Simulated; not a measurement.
The numbers below are computed, except where a source is named.
Species: Ge IV. Configuration: [Ar] 3d10 4s1.

Level of theory: scalar-relativistic Kohn-Sham, PBE, spin-polarised, spherical densities, finite nucleus; open shells are filled with parallel spins first; Fermi nuclear charge, rms radius 4.0742 fm (a radial shooting solver on a logarithmic mesh with Libxc functionals).

Energy parts (Ry):
part                        energy
total                  -4193.42945
kinetic                 4269.49374
electron-nucleus      -10034.53601
Hartree                 1728.99308
exchange-correlation    -157.38026

Orbitals (lengths in bohr, moments of r in powers of bohr; r(90%) holds 90 % of the orbital's charge):
1s up: occ. 1; eigenvalue (Ry) -808.1671; r(90%) 0.0840; <r^2> 0.002973
1s down: occ. 1; eigenvalue (Ry) -808.1610; r(90%) 0.0840; <r^2> 0.002973
2s up: occ. 1; eigenvalue (Ry) -103.3254; r(90%) 0.325; <r^2> 0.05203
2s down: occ. 1; eigenvalue (Ry) -103.3229; r(90%) 0.325; <r^2> 0.05203
2p up: occ. 3; eigenvalue (Ry) -90.60986; r(90%) 0.300; <r^2> 0.04135
2p down: occ. 3; eigenvalue (Ry) -90.60673; r(90%) 0.300; <r^2> 0.04135
3s up: occ. 1; eigenvalue (Ry) -14.88566; r(90%) 0.934; <r^2> 0.4495
3s down: occ. 1; eigenvalue (Ry) -14.87669; r(90%) 0.933; <r^2> 0.4487
3p up: occ. 3; eigenvalue (Ry) -10.99998; r(90%) 0.995; <r^2> 0.4924
3p down: occ. 3; eigenvalue (Ry) -10.98873; r(90%) 0.992; <r^2> 0.4907
3d up: occ. 5; eigenvalue (Ry) -4.64570; r(90%) 1.23; <r^2> 0.6717
3d down: occ. 5; eigenvalue (Ry) -4.62459; r(90%) 1.22; <r^2> 0.6598
4s up: occ. 1; eigenvalue (Ry) -3.02573; r(90%) 2.70; <r^2> 3.850
4s down: occ. 0; eigenvalue (Ry) -2.90925; r(90%) 2.69; <r^2> 3.821
4p up: occ. 0; eigenvalue (Ry) -2.25867; r(90%) 3.16; <r^2> 5.203
4p down: occ. 0; eigenvalue (Ry) -2.13747; r(90%) 3.14; <r^2> 5.164

The highest occupied level is 4s up at -41.167 eV. The electron density at the nucleus is 3.208e+04 e/bohr^3 (large components only).

The run behind this took 0.24 s of wall time on one thread (processor not recorded).
